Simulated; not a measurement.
The numbers below are computed, except where a source is named.
The iridium ion Ir3+, 74 electrons, occupied as [Kr] 4d10 4f14 5s2 5p5 5d6 6d1 (not the ground configuration).

Level of theory: Dirac Kohn-Sham, PBE, spin-unpolarised, spherical densities, point nucleus; open shells fill j = l - 1/2 first (a radial shooting solver on a logarithmic mesh with Libxc functionals).

Energy parts (Ry):
total: -35706.6964
kinetic: 40706.5004
electron-nucleus: -89411.3980
Hartree: 13693.0906
exchange-correlation: -694.8895

Orbitals (lengths in bohr, moments of r in powers of bohr; <r^-3> diverges for s and p1/2; r(90%) holds 90 % of the orbital's charge):
1s1/2: occ. 2; eigenvalue (Ry) -5590.609; r(90%) 0.0318; <r^4> 4.807e-07; <r> 0.01743; small-component weight 8.51e-02
2s1/2: occ. 2; eigenvalue (Ry) -979.7823; r(90%) 0.114; <r^4> 0.00007078; <r> 0.07295; small-component weight 1.94e-02
2p1/2: occ. 2; eigenvalue (Ry) -938.5666; r(90%) 0.100; <r^4> 0.00004232; <r> 0.06017; small-component weight 1.95e-02
2p3/2: occ. 4; eigenvalue (Ry) -818.9199; r(90%) 0.111; <r^4> 0.00006393; <r^-3> 18750; <r> 0.06848; small-component weight 1.74e-02
3s1/2: occ. 2; eigenvalue (Ry) -231.5033; r(90%) 0.279; <r^4> 0.002590; <r> 0.1899; small-component weight 6.44e-03
3p1/2: occ. 2; eigenvalue (Ry) -213.0657; r(90%) 0.271; <r^4> 0.002270; <r> 0.1801; small-component weight 6.39e-03
3p3/2: occ. 4; eigenvalue (Ry) -186.8670; r(90%) 0.292; <r^4> 0.003079; <r^-3> 4312; <r> 0.1954; small-component weight 5.79e-03
3d3/2: occ. 4; eigenvalue (Ry) -156.1364; r(90%) 0.265; <r^4> 0.002061; <r^-3> 750.2; <r> 0.1705; small-component weight 5.68e-03
3d5/2: occ. 6; eigenvalue (Ry) -150.4758; r(90%) 0.271; <r^4> 0.002260; <r^-3> 628.7; <r> 0.1752; small-component weight 5.52e-03
4s1/2: occ. 2; eigenvalue (Ry) -51.80923; r(90%) 0.608; <r^4> 0.05929; <r> 0.4231; small-component weight 2.16e-03
4p1/2: occ. 2; eigenvalue (Ry) -44.03309; r(90%) 0.620; <r^4> 0.06392; <r> 0.4266; small-component weight 2.07e-03
4p3/2: occ. 4; eigenvalue (Ry) -37.83677; r(90%) 0.668; <r^4> 0.08626; <r^-3> 1022; <r> 0.4603; small-component weight 1.84e-03
4d3/2: occ. 4; eigenvalue (Ry) -25.10414; r(90%) 0.706; <r^4> 0.1060; <r^-3> 158.0; <r> 0.4718; small-component weight 1.64e-03
4d5/2: occ. 6; eigenvalue (Ry) -23.95379; r(90%) 0.722; <r^4> 0.1163; <r^-3> 129.5; <r> 0.4830; small-component weight 1.58e-03
4f5/2: occ. 6; eigenvalue (Ry) -7.75596; r(90%) 0.858; <r^4> 0.2477; <r^-3> 25.82; <r> 0.5295; small-component weight 1.20e-03
4f7/2: occ. 8; eigenvalue (Ry) -7.52586; r(90%) 0.871; <r^4> 0.2629; <r^-3> 24.57; <r> 0.5370; small-component weight 1.17e-03
5s1/2: occ. 2; eigenvalue (Ry) -10.17435; r(90%) 1.39; <r^4> 1.613; <r> 0.9708; small-component weight 5.29e-04
5p1/2: occ. 2; eigenvalue (Ry) -7.70365; r(90%) 1.52; <r^4> 2.291; <r> 1.049; small-component weight 4.52e-04
5p3/2: occ. 3; eigenvalue (Ry) -6.66672; r(90%) 1.65; <r^4> 3.185; <r^-3> 169.1; <r> 1.139; small-component weight 3.89e-04
5d3/2: occ. 4; eigenvalue (Ry) -3.29694; r(90%) 2.18; <r^4> 9.644; <r^-3> 16.63; <r> 1.456; small-component weight 2.38e-04
5d5/2: occ. 2; eigenvalue (Ry) -3.17840; r(90%) 2.24; <r^4> 10.71; <r^-3> 13.45; <r> 1.494; small-component weight 2.26e-04
5f5/2: occ. 0; eigenvalue (Ry) -0.93101; r(90%) 5.52; <r^4> 374.9; <r^-3> 0.3211; <r> 3.633; small-component weight 3.39e-05
5f7/2: occ. 0; eigenvalue (Ry) -0.92843; r(90%) 5.54; <r^4> 381.0; <r^-3> 0.3120; <r> 3.652; small-component weight 3.36e-05
6s1/2: occ. 0; eigenvalue (Ry) -2.61812; r(90%) 3.28; <r^4> 50.17; <r> 2.302; small-component weight 1.09e-04
6p1/2: occ. 0; eigenvalue (Ry) -2.02381; r(90%) 3.80; <r^4> 89.38; <r> 2.650; small-component weight 8.33e-05
6p3/2: occ. 0; eigenvalue (Ry) -1.86662; r(90%) 4.08; <r^4> 118.1; <r^-3> 26.01; <r> 2.850; small-component weight 7.33e-05
6d3/2: occ. 1; eigenvalue (Ry) -1.15532; r(90%) 5.57; <r^4> 412.6; <r^-3> 2.416; <r> 3.906; small-component weight 4.31e-05
6d5/2: occ. 0; eigenvalue (Ry) -1.13782; r(90%) 5.65; <r^4> 437.6; <r^-3> 2.022; <r> 3.966; small-component weight 4.22e-05
7d3/2: occ. 0; eigenvalue (Ry) -0.60705; r(90%) 9.90; <r^4> 4273; <r^-3> 1.038; <r> 7.063; small-component weight 2.08e-05

The highest occupied level is 6d3/2 at -15.719 eV. The configuration is held as typed, so some empty levels lie below it. The density falls to 0.001 e/bohr^3 at r = 4.55 bohr. Summed over all electrons, <r^2> = 50.92 bohr^2, which gives a Langevin (diamagnetic) susceptibility term of -40.3 x 10^-6 cm^3/mol.

Time and hardware: the calculation behind this took 0.35 s (wall time) on one thread (processor not recorded).
